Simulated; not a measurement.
Coupled-cluster diagnostics for MgMe(iPr) (C4H10Mg).

Geometry of the singlet (PBE-D4/def2-SVP):

```csv
atom,x (Å),y (Å),z (Å)
C1,-1.206,-2.938,0.923
C2,0.486,0.640,-0.643
C3,1.625,1.168,0.245
C4,-0.575,1.727,-0.884
Mg5,-0.366,-1.170,0.132
H6,-2.067,-3.297,0.318
H7,-1.579,-2.796,1.961
H8,-0.468,-3.769,0.957
H9,0.926,0.371,-1.632
H10,2.451,0.435,0.368
H11,1.273,1.432,1.268
H12,2.083,2.099,-0.170
H13,-0.129,2.661,-1.305
H14,-1.367,1.405,-1.594
H15,-1.087,2.031,0.056
```

Correlated methods freeze 5 core orbitals; core or outer-core shells of Mg are correlated, in sets that lack core-valence functions. Another isomer (singlet) lies 0.14 eV lower at PBE0-D4/def2-TZVP; other spin states weren't run for this one.

Estimate the CCSD(T) correlation energy, the shares of MP2 and (T), T1 and the reference's ⟨S²⟩ for: charge 0, singlet, own geometry in def2-SVP; and the rough time on 4 threads of Arm Neoverse N1 on a shared host.


```
                          state     basis  correlation (eV)  MP2 share (%)  (T) share (%)     T1  ⟨S²⟩ (pure)  wall time
charge 0, singlet, own geometry  def2-SVP           -19.514           88.2            2.9  0.009  0.00 (0.00)       25 s
```
Customary marks for T1 are 0.02 (closed shells), 0.045 (open shells) and about 0.05 (3d metals). T1 stays under 0.02 throughout.
